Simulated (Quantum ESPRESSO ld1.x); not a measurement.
Task: The mean radii <r> (bohr) of the occupied orbitals of an atom or ion are listed with their occupations. All-electron calculation, Dirac Kohn-Sham, relativistic LDA (MacDonald-Vosko exchange, VWN5 correlation), spin-unpolarised, spherical densities, point nucleus. Program: ld1.x of Quantum ESPRESSO 7.5.

| orbital | occ. | <r> |
|---|---|---|
| 1s1/2 | 2 | 0.01184 |
| 2s1/2 | 2 | 0.04879 |
| 2p1/2 | 2 | 0.03899 |
| 2p3/2 | 4 | 0.05048 |
| 3s1/2 | 2 | 0.1277 |
| 3p1/2 | 2 | 0.1193 |
| 3p3/2 | 4 | 0.1398 |
| 3d3/2 | 4 | 0.1198 |
| 3d5/2 | 6 | 0.1257 |
| 4s1/2 | 2 | 0.2750 |
| 4p1/2 | 2 | 0.2720 |
| 4p3/2 | 4 | 0.3110 |
| 4d3/2 | 4 | 0.3039 |
| 4d5/2 | 6 | 0.3150 |
| 4f5/2 | 6 | 0.2966 |
| 4f7/2 | 8 | 0.3018 |
| 5s1/2 | 2 | 0.5536 |
| 5p1/2 | 2 | 0.5686 |
| 5p3/2 | 4 | 0.6453 |
| 5d3/2 | 4 | 0.6920 |
| 5d5/2 | 6 | 0.7153 |
| 6s1/2 | 2 | 1.081 |
| 6p1/2 | 1 | 1.139 |
| 5f5/2 | 6 | 0.8391 |

Name the element and its charge. Open shells, if any, fill j = l - 1/2 first.

Result: Z = 101, mendelevium, charge +14: Md14+ in [Hg] 5f6 6p1. The 1s radius gives Z: for a bare nucleus <r> = (2 gamma + 1)/(2Z) with gamma = sqrt(1 - (Z/c)^2), 0.01164 bohr for Z = 101, and screening makes it slightly larger (0.01184 here). The occupations add up to 87, and the charge is Z minus that.

The calculation behind this took 0.94 s of wall time on one thread of Intel Xeon at 2.6 GHz. The host was shared with other jobs.
